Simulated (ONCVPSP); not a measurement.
## astatine: ONCV pseudisation with LDA (Perdew-Wang 92), scalar-relativistic reference atom.

ONCVPSP 4.0.1 was run on this input:

```
# ATOM AND REFERENCE CONFIGURATION
# atsym  z   nc   nv     iexc    psfile
  At 85.00   13    2  -001012      upf
#
#   n    l    f
    1    0    2.00
    2    0    2.00
    2    1    6.00
    3    0    2.00
    3    1    6.00
    3    2   10.00
    4    0    2.00
    4    1    6.00
    4    2   10.00
    4    3   14.00
    5    0    2.00
    5    1    6.00
    5    2   10.00
    6    0    2.00
    6    1    5.00
#
# PSEUDOPOTENTIAL AND OPTIMIZATION
# lmax
    2
#
#   l,   rc,      ep,       ncon, nbas, qcut
    0    1.35    0.00    4    7    4.10
    1    1.65    0.00    3    7    4.00
    2    1.20    0.30    5   10    9.20
#
# LOCAL POTENTIAL
# lloc, lpopt,  rc(5),   dvloc0
    4    5    1.05    0.00
#
# VANDERBILT-KLEINMAN-BYLANDER PROJECTORs
# l, nproj, debl
    0    1    2.10
    1    1    3.90
    2    2    3.90
#
# MODEL CORE CHARGE
# icmod, fcfact, rcfact
    3    2.75    1.75
#
# LOG DERIVATIVE ANALYSIS
# epsh1, epsh2, depsh
   -2.00    5.00    0.02
#
# OUTPUT GRID
# rlmax, drl
    6.00    0.01
#
# TEST CONFIGURATIONS
# ncnf
    4
# nvcnf
#   n    l    f
    2
    6    0    2.00
    6    1    4.00
#
    2
    6    0    2.00
    6    1    3.00
#
    2
    6    0    2.00
    6    1    2.00
#
    2
    6    0    1.00
    6    1    6.00
#
```

Command:

```bash
oncvpsp.x < At.dat > At.out
```

Resulting log (shortened: citation, most of the input echo, consistency checks and plot data are left out):

```
ONCVPSP  (Optimized Norm-Conservinng Vanderbilt PSeudopotential)
scalar-relativistic version 4.0.1

#   n    l    f        energy (Ha)
    1    0    2.00    -3.5231924E+03
    2    0    2.00    -6.3876268E+02
    2    1    6.00    -5.4329903E+02
    3    0    2.00    -1.5583733E+02
    3    1    6.00    -1.2876719E+02
    3    2   10.00    -1.0242588E+02
    4    0    2.00    -3.6673992E+01
    4    1    6.00    -2.7809846E+01
    4    2   10.00    -1.7952549E+01
    4    3   14.00    -7.1604828E+00
    5    0    2.00    -6.8622469E+00
    5    1    6.00    -4.2962436E+00
    5    2   10.00    -1.4603595E+00
    6    0    2.00    -7.2257449E-01
    6    1    5.00    -2.5167989E-01

Reference configufation results
  iterations    24
  all-electron total energy (Ha)   -2.28559564D+04

Begin loop to  construct optimized pseudo wave functions
and semi-local pseudopoentials for all angular momenta

Calculating optimized projector #   1

 for l=   0

    Fraction of norm inside rc  0.150155
    Optimizing pswf for qcut=   4.11 a_B^-1,  ecut=   8.46 Ha

optimize: ERROR ps0norm > uunorm, code will stop
```

The run stopped because the continuity conditions at rc already need more norm inside rc than the all-electron wave has, so norm conservation cannot be met.

The run took about 0.34 s on one core of a shared server CPU.
